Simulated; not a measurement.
The nobelium ion No78+, 24 electrons, occupied as [Ar] 3d6. All-electron calculation, scalar-relativistic Kohn-Sham, PBE, spin-polarised, spherical densities, finite nucleus; open shells are filled with parallel spins first (spin-orbit coupling, left out, can overturn this in heavy ions); Fermi nuclear charge, rms radius 5.9 fm (estimated from 0.836 A^(1/3) + 0.57 fm). Program: a radial shooting solver on a logarithmic mesh with Libxc functionals.

Normalised radial functions P(r) = r R(r), r in bohr:

r	2p down	3p down
0.001773	0.1431	0.0808
0.001983	0.1700	0.0960
0.002236	0.2043	0.1153
0.002501	0.2424	0.1367
0.00282	0.2908	0.1639
0.003154	0.3443	0.1939
0.003556	0.4119	0.2317
0.003977	0.4863	0.2732
0.004485	0.5797	0.3252
0.005016	0.6815	0.3817
0.005656	0.8084	0.4517
0.006326	0.9453	0.5269
0.007132	1.1137	0.6187
0.007978	1.2928	0.7155
0.008995	1.5095	0.8313
0.01006	1.7354	0.9503
0.01134	2.0025	1.0883
0.01269	2.2736	1.2247
0.01431	2.5837	1.3753
0.016	2.8862	1.5148
0.01804	3.2160	1.6555
0.02018	3.5187	1.7695
0.02275	3.8235	1.8606
0.02545	4.0744	1.9032
0.02869	4.2884	1.8870
0.03209	4.4193	1.7988
0.03618	4.4676	1.6102
0.04047	4.4135	1.3356
0.04563	4.2409	0.9300
0.05104	3.9729	0.4514
0.05755	3.5817	-0.1517
0.06437	3.1390	-0.7705
0.07258	2.6126	-1.4478
0.08118	2.1066	-2.0415
0.09153	1.5868	-2.5746
0.1024	1.1528	-2.9230
0.1154	0.7661	-3.0937
0.1291	0.4883	-3.0478
0.1456	0.2774	-2.7931
0.1628	0.1500	-2.4054
0.1836	0.0700	-1.8981
0.2053	0.0308	-1.4091
0.2315	0.0112	-0.9362
0.259	0.0038	-0.5830
0.292	0.0010	-0.3146
0.3266	0.0002	-0.1579
0.3682	0.0000	-0.0659
0.4118	0.0000	-0.0253
0.4643	0.0000	-0.0077
0.5194	0.0000	-0.0021
0.5856	0.0000	-0.0004
0.655	0.0000	-0.0001
0.7385	0.0000	0.0000

2p down: eigenvalue -29426 eV, 0 radial nodes, <r> = 0.0466 bohr, 90 % of the charge inside 0.0764 bohr. 3p down: eigenvalue -11595.7 eV, 1 radial node at r = 0.0559 bohr, <r> = 0.127 bohr, 90 % of the charge inside 0.190 bohr.

The run behind this took 0.16 s on one thread (processor not recorded).
